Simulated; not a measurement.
A short molecular-dynamics run on Cu(PH3)(CN) (CH₃CuNP).

```yaml
crystal:
  periodic: [false, false, false]
  atoms:
    - {symbol: Cu, position_ang: [0.002626, 0.012482, -0.854786]}
    - {symbol: P, position_ang: [-0.003361, -0.011933, 1.336014]}
    - {symbol: H, position_ang: [-0.953780, -0.827994, 2.027322]}
    - {symbol: H, position_ang: [-0.229859, 1.204223, 2.054944]}
    - {symbol: H, position_ang: [1.168195, -0.438887, 2.037681]}
    - {symbol: C, position_ang: [0.007689, 0.027752, -2.711430]}
    - {symbol: N, position_ang: [0.008510, 0.034366, -3.889746]}
basis:
  gaussian: {orbitals: "6-31G*"}
hamiltonian: {xc: {name: r2SCAN}, dispersion: d4}
md: {timestep: 0.5 fs, n_steps: 15, ensemble: nvt_nose_hoover, temperature: 1000, initial_velocities: maxwell_boltzmann, seed: 587}
scf: {omitted_lower_state_checks: [starts]}
```

```sh
$ dft run in.yaml --threads 4 --pin off --events-out ev --progress --plain --max-ram 3916MiB
```

```
step  time (fs)  potential energy (eV)  kinetic (eV)  T (K)  conserved (eV)
   0        0.0            -56494.0256        0.6463   1000     -56493.3793
   1        0.5            -56494.0225        0.6432    995     -56493.3793
   2        1.0            -56493.9964        0.6174    955     -56493.3790
   3        1.5            -56493.9521        0.5737    888     -56493.3785
   4        2.0            -56493.8982        0.5204    805     -56493.3778
   5        2.5            -56493.8457        0.4687    725     -56493.3770
   6        3.0            -56493.8063        0.4299    665     -56493.3765
   7        3.5            -56493.7889        0.4128    639     -56493.3762
   8        4.0            -56493.7976        0.4213    652     -56493.3764
   9        4.5            -56493.8298        0.4531    701     -56493.3769
  10        5.0            -56493.8776        0.5002    774     -56493.3776
  11        5.5            -56493.9296        0.5515    853     -56493.3783
  12        6.0            -56493.9741        0.5954    921     -56493.3789
  13        6.5            -56494.0014        0.6225    963     -56493.3793
  14        7.0            -56494.0061        0.6272    970     -56493.3793
  15        7.5            -56493.9872        0.6086    942     -56493.3791
```

Velocities are drawn at the set temperature; a run this short doesn't reach equilibrium.

The 6-31G sets use Cartesian d functions.

Frames (Å, forces in eV/Å):

```xyz
7
time=0.0 fs
Cu    0.003    0.012   -0.855    0.000   -0.002    0.034
P    -0.003   -0.012    1.336    0.002    0.003   -0.548
H    -0.954   -0.828    2.027    0.227    0.195   -0.165
H    -0.230    1.204    2.055    0.054   -0.290   -0.173
H     1.168   -0.439    2.038   -0.280    0.102   -0.168
C     0.008    0.028   -2.711   -0.002   -0.005    0.370
N     0.009    0.034   -3.890   -0.001   -0.004    0.650
7
time=0.5 fs
Cu    0.002    0.013   -0.855    0.007   -0.001    0.030
P    -0.002   -0.011    1.335   -0.408   -0.359   -0.749
H    -0.969   -0.845    2.019    0.469    0.407   -0.284
H    -0.218    1.189    2.053   -0.048   -0.001   -0.007
H     1.158   -0.429    2.030   -0.016   -0.042   -0.011
C     0.010    0.020   -2.713   -0.003   -0.008    1.226
N     0.009    0.039   -3.883   -0.001    0.004   -0.204
7
time=1.0 fs
Cu    0.001    0.013   -0.856    0.015    0.000    0.028
P    -0.001   -0.010    1.335   -0.806   -0.707   -1.009
H    -0.983   -0.860    2.010    0.675    0.590   -0.373
H    -0.207    1.173    2.051   -0.153    0.311    0.176
H     1.147   -0.419    2.022    0.273   -0.195    0.158
C     0.011    0.011   -2.714   -0.002   -0.029    2.070
N     0.009    0.043   -3.877   -0.003    0.030   -1.050
7
time=1.5 fs
Cu    0.000    0.013   -0.856    0.023    0.001    0.028
P     0.001   -0.008    1.334   -1.175   -1.027   -1.304
H    -0.995   -0.875    2.000    0.844    0.741   -0.431
H    -0.195    1.159    2.050   -0.254    0.628    0.363
H     1.137   -0.410    2.014    0.569   -0.349    0.329
C     0.013    0.003   -2.715    0.001   -0.066    2.855
N     0.009    0.048   -3.871   -0.007    0.072   -1.840
7
time=2.0 fs
Cu   -0.001    0.014   -0.857    0.031    0.003    0.033
P     0.002   -0.007    1.333   -1.498   -1.302   -1.604
H    -1.005   -0.887    1.990    0.975    0.859   -0.462
H    -0.185    1.146    2.049   -0.348    0.922    0.541
H     1.129   -0.402    2.007    0.848   -0.494    0.488
C     0.015   -0.005   -2.715    0.005   -0.116    3.530
N     0.010    0.052   -3.865   -0.013    0.127   -2.526
7
time=2.5 fs
Cu   -0.002    0.014   -0.858    0.041    0.006    0.043
P     0.003   -0.006    1.332   -1.754   -1.513   -1.871
H    -1.013   -0.898    1.978    1.068    0.945   -0.467
H    -0.175    1.135    2.050   -0.429    1.166    0.690
H     1.122   -0.395    2.001    1.084   -0.620    0.620
C     0.017   -0.014   -2.714    0.010   -0.173    4.045
N     0.010    0.057   -3.860   -0.020    0.188   -3.060
7
time=3.0 fs
Cu   -0.003    0.014   -0.858    0.052    0.010    0.060
P     0.004   -0.005    1.331   -1.922   -1.644   -2.070
H    -1.018   -0.906    1.965    1.125    0.999   -0.450
H    -0.166    1.126    2.053   -0.491    1.332    0.794
H     1.118   -0.389    1.997    1.249   -0.717    0.709
C     0.019   -0.022   -2.713    0.013   -0.228    4.361
N     0.010    0.061   -3.855   -0.026    0.247   -3.403
7
time=3.5 fs
Cu   -0.004    0.015   -0.859    0.065    0.015    0.085
P     0.005   -0.005    1.330   -1.982   -1.682   -2.173
H    -1.021   -0.912    1.951    1.146    1.022   -0.412
H    -0.159    1.121    2.057   -0.532    1.398    0.837
H     1.117   -0.385    1.994    1.321   -0.775    0.742
C     0.021   -0.030   -2.710    0.015   -0.272    4.448
N     0.011    0.066   -3.851   -0.032    0.295   -3.528
7
time=4.0 fs
Cu   -0.004    0.015   -0.859    0.078    0.022    0.117
P     0.005   -0.004    1.329   -1.927   -1.623   -2.164
H    -1.021   -0.915    1.935    1.130    1.012   -0.355
H    -0.153    1.120    2.063   -0.552    1.356    0.813
H     1.120   -0.383    1.993    1.290   -0.793    0.716
C     0.023   -0.039   -2.707    0.014   -0.299    4.299
N     0.011    0.071   -3.847   -0.035    0.324   -3.426
7
time=4.5 fs
Cu   -0.005    0.015   -0.860    0.093    0.031    0.157
P     0.006   -0.004    1.327   -1.755   -1.469   -2.049
H    -1.018   -0.916    1.919    1.077    0.969   -0.279
H    -0.148    1.121    2.072   -0.551    1.212    0.723
H     1.125   -0.382    1.994    1.160   -0.769    0.632
C     0.025   -0.047   -2.703    0.010   -0.300    3.923
N     0.011    0.075   -3.844   -0.035    0.327   -3.108
7
time=5.0 fs
Cu   -0.006    0.016   -0.860    0.109    0.041    0.205
P     0.006   -0.003    1.325   -1.478   -1.233   -1.847
H    -1.013   -0.915    1.903    0.985    0.890   -0.184
H    -0.144    1.126    2.082   -0.533    0.986    0.579
H     1.133   -0.384    1.997    0.946   -0.711    0.499
C     0.026   -0.056   -2.698    0.002   -0.273    3.349
N     0.012    0.080   -3.842   -0.031    0.300   -2.602
7
time=5.5 fs
Cu   -0.007    0.016   -0.861    0.125    0.052    0.260
P     0.006   -0.003    1.323   -1.115   -0.930   -1.589
H    -1.005   -0.912    1.886    0.851    0.774   -0.070
H    -0.142    1.133    2.093   -0.502    0.703    0.396
H     1.144   -0.387    2.000    0.674   -0.625    0.335
C     0.028   -0.064   -2.693   -0.010   -0.215    2.618
N     0.012    0.085   -3.840   -0.024    0.241   -1.949
7
time=6.0 fs
Cu   -0.008    0.016   -0.861    0.142    0.064    0.320
P     0.007   -0.003    1.321   -0.686   -0.578   -1.312
H    -0.995   -0.906    1.869    0.674    0.618    0.063
H    -0.140    1.141    2.105   -0.464    0.394    0.192
H     1.156   -0.392    2.005    0.371   -0.523    0.153
C     0.030   -0.073   -2.687   -0.025   -0.129    1.780
N     0.012    0.090   -3.838   -0.013    0.153   -1.196
7
time=6.5 fs
Cu   -0.009    0.017   -0.862    0.159    0.077    0.386
P     0.007   -0.003    1.319   -0.213   -0.192   -1.045
H    -0.984   -0.899    1.851    0.455    0.422    0.213
H    -0.140    1.151    2.118   -0.421    0.083   -0.015
H     1.168   -0.398    2.010    0.063   -0.413   -0.029
C     0.032   -0.081   -2.680   -0.044   -0.019    0.886
N     0.012    0.095   -3.837    0.001    0.040   -0.395
7
time=7.0 fs
Cu   -0.010    0.017   -0.862    0.175    0.091    0.454
P     0.007   -0.003    1.317    0.282    0.212   -0.814
H    -0.971   -0.892    1.835    0.195    0.190    0.378
H    -0.141    1.161    2.131   -0.376   -0.209   -0.211
H     1.181   -0.405    2.014   -0.229   -0.302   -0.201
C     0.034   -0.090   -2.674   -0.064    0.110   -0.016
N     0.013    0.100   -3.835    0.017   -0.091    0.410
7
time=7.5 fs
Cu   -0.010    0.017   -0.863    0.191    0.104    0.524
P     0.007   -0.003    1.315    0.777    0.618   -0.629
H    -0.958   -0.883    1.819   -0.095   -0.073    0.551
H    -0.143    1.170    2.143   -0.333   -0.467   -0.388
H     1.194   -0.413    2.018   -0.490   -0.197   -0.354
C     0.036   -0.099   -2.667   -0.086    0.250   -0.884
N     0.013    0.105   -3.834    0.035   -0.235    1.179
```

It took 34 s on 4 threads of Arm Neoverse V1 on a shared host.
